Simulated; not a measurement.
All-electron atom: the curium ion Cm+ in [Rn] 5f(up 6.5, down 0.5) 7s2 (fractional occupations, a model configuration).

Method: scalar-relativistic Kohn-Sham, PBEsol, spin-polarised, spherical densities, finite nucleus; Fermi nuclear charge, rms radius 5.8153 fm; computed with a radial shooting solver on a logarithmic mesh with Libxc functionals.

Energy parts (hartree):
| part | energy |
|---|---|
| total | -31191.8486 |
| kinetic | 37319.5542 |
| electron-nucleus | -79513.0662 |
| Hartree | 11503.9873 |
| exchange-correlation | -502.3240 |

Orbitals (lengths in bohr, moments of r in powers of bohr; r(max) is where P^2 peaks):
| orbital | occ. | eigenvalue (hartree) | r(max) | <r^4> |
|---|---|---|---|---|
| 1s up | 1 | -4728.507 | 0.007513 | 1.559e-07 |
| 1s down | 1 | -4728.507 | 0.007513 | 1.559e-07 |
| 2s up | 1 | -899.2516 | 0.04520 | 0.00002089 |
| 2s down | 1 | -899.2505 | 0.04520 | 0.00002089 |
| 2p up | 3 | -736.1104 | 0.03909 | 0.00001986 |
| 2p down | 3 | -736.1094 | 0.03909 | 0.00001985 |
| 3s up | 1 | -230.4852 | 0.1283 | 0.0007348 |
| 3s down | 1 | -230.4592 | 0.1283 | 0.0007347 |
| 3p up | 3 | -185.6393 | 0.1321 | 0.0009050 |
| 3p down | 3 | -185.6121 | 0.1321 | 0.0009048 |
| 3d up | 5 | -149.1189 | 0.1082 | 0.0007027 |
| 3d down | 5 | -149.0973 | 0.1082 | 0.0007025 |
| 4s up | 1 | -60.47655 | 0.2850 | 0.01452 |
| 4s down | 1 | -60.45899 | 0.2850 | 0.01452 |
| 4p up | 3 | -45.84373 | 0.3066 | 0.02059 |
| 4p down | 3 | -45.82849 | 0.3066 | 0.02058 |
| 4d up | 5 | -31.96114 | 0.3092 | 0.02553 |
| 4d down | 5 | -31.94424 | 0.3093 | 0.02549 |
| 4f up | 7 | -17.57063 | 0.2662 | 0.02744 |
| 4f down | 7 | -17.54489 | 0.2662 | 0.02734 |
| 5s up | 1 | -14.03474 | 0.5856 | 0.2479 |
| 5s down | 1 | -13.95168 | 0.5848 | 0.2457 |
| 5p up | 3 | -9.41619 | 0.6528 | 0.4136 |
| 5p down | 3 | -9.30956 | 0.6515 | 0.4095 |
| 5d up | 5 | -4.78116 | 0.7324 | 0.8156 |
| 5d down | 5 | -4.65379 | 0.7301 | 0.8105 |
| 5f up | 6.5 | -0.58688 | 0.9188 | 6.584 |
| 5f down | 0.5 | -0.46157 | 0.9175 | 8.560 |
| 6s up | 1 | -2.39306 | 1.230 | 5.727 |
| 6s down | 1 | -2.27267 | 1.235 | 5.994 |
| 6p up | 3 | -1.27549 | 1.475 | 14.29 |
| 6p down | 3 | -1.18783 | 1.491 | 15.65 |
| 7s up | 1 | -0.39403 | 3.040 | 254.0 |
| 7s down | 1 | -0.37906 | 3.120 | 280.4 |

The highest occupied level is 7s down at -10.315 eV. The electron density at the nucleus is 9.637e+06 e/bohr^3 (large components only). Summed over all electrons, <r^2> = 78.18 bohr^2, which gives a Langevin (diamagnetic) susceptibility term of -61.9 x 10^-6 cm^3/mol.

Cost: the calculation behind this took 0.3 s (wall time) on one thread (processor not recorded).
